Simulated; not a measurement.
Reactions of `F[SiH]1OC1[SiH3]`.

Computed with an electronic-structure code on PBE0-D4/def2-TZVP structures; ΔE is electronic, products minus reactants. CCSD(T)/CBS adds triple-zeta CCSD(T) − MP2 to the extrapolated MP2 energy (def2 sets, frozen cores). This one scheme is used for every species. DFT in def2-TZVPP. Elements past krypton have def2 core potentials. For Sn outer-core shells are correlated without core-valence functions, which leaves a few kJ/mol of doubt a bond. One conformer a species, not always the lowest.

```
                                                                                        reaction  B2PLYP (eV)  ωB97X-V (eV)  CCSD(T)/CBS(def2) (eV)
           `F[Si@@H]1O[C@H]1[SiH3]` + `O[CH2][AlH][Cl]` → `[SiH3]O[CH2][AlH][Cl]` + `F[SiH]1CO1`        -1.00         -1.00                   -1.00
                             `F[Si@@H]1O[C@H]1[SiH3]` + `O[Si]S` → `[SiH3]O[Si]S` + `F[SiH]1CO1`        -1.08         -1.04                   -1.04
`F[Si@@H]1O[C@H]1[SiH3]` + `[OH][Sn]([F])([F])[F]` → `[F][Sn]([F])([F])[O][SiH3]` + `F[SiH]1CO1`        -1.04         -1.00                   -1.02
                                 `F[Si@@H]1O[C@H]1[SiH3]` + `CSCS` → `CSCS[SiH3]` + `F[SiH]1CO1`        -0.57         -0.60                   -0.61
                                    `F[Si@@H]1O[C@H]1[SiH3]` + CH₃SH → `CS[SiH3]` + `F[SiH]1CO1`        -0.58         -0.58                   -0.57
                           `F[Si@@H]1O[C@H]1[SiH3]` + `CCB(O)S` → `CCB(S)O[SiH3]` + `F[SiH]1CO1`        -0.92         -0.88                   -0.89
```

Largest T1 diagnostic: 0.015, for `[OH][Sn]([F])([F])[F]`.

Wall times of runs on species here (5 to 15 atoms): PBE0-D4/def2-TZVPP single point (14 runs), 0.35 to 6 s each on 2 to 8 threads, plus one NVIDIA H100 GPU for one of the runs; PBE0-D4/def2-TZVP vibrational analysis (12 runs), 7.5 s to 3.7 min each on 2 to 8 threads. They ran on various AMD EPYC, Arm Neoverse and Intel Xeon processors (where recorded). Some hosts and some GPUs were shared with other jobs. The program was a development build.
